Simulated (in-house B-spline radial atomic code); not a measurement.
RPA and G0W0 for Ra VI (Ra5+), [Xe] 4f14 5d10 6s2 6p3, highest spin, as one setting changes: the share of exact exchange in the PBE hybrid start. A dash marks a level of low quasi-particle weight. Computed with an all-electron radial atomic-structure program (B-spline basis): all electrons, scalar-relativistic (spin-free one-electron X2C), finite nucleus, each spin shell either full or empty, empty states to l = 9 with an (l + 1/2)⁻⁴ tail; G0W0 by contour deformation at full frequency.

Without the two-electron picture change, the correlation of inner shells comes somewhat too large for so heavy an element.

Spin-orbit coupling, left out, splits p levels strongly here.

| share of exact exchange in the PBE hybrid start | mean-field level (eV) | G0W0 level (eV) | RPA correlation (Eh) |
| --- | --- | --- | --- |
| 0 | -62.65 | 6p up -68.94 | -7.5892 |
| 0.1 | -63.32 | 6p up -68.98 | -7.5416 |
| 0.2 | ? | ? | ? |
| 0.3 | -64.66 | 6p up -69.03 | -7.4496 |
| 0.4 | -65.34 | 6p up -69.05 | -7.4052 |
| 0.5 | -66.01 | 6p up -69.07 | -7.3617 |
| 0.6 | ? | ? | ? |
| 0.7 | -67.36 | 6p up -69.09 | -7.2774 |
| 0.8 | -68.03 | 6p up -69.10 | -7.2366 |
| 0.9 | -68.71 | 6p up -69.11 | -7.1965 |
| 1 | -69.38 | 6p up -69.12 | -7.1572 |

(1) What belongs in the row for 0.2?

(2) What belongs in the row for 0.6?

(3) At what share of exact exchange does G0W0 leave the highest level unchanged?

Results:

(1) mean-field level (eV): -63.99; G0W0 level (eV): 6p up -69.01; RPA correlation (Eh): -7.4951.

(2) mean-field level (eV): -66.68; G0W0 level (eV): 6p up -69.08; RPA correlation (Eh): -7.3191.

(3) Near 0.96, where the shift changes sign (-0.403 eV at 0.9, +0.264 eV at 1).

Run times: 5 timed runs behind this took 8.7 to 9.1 s of wall time each (median 8.9 s), on one thread (processor not recorded).
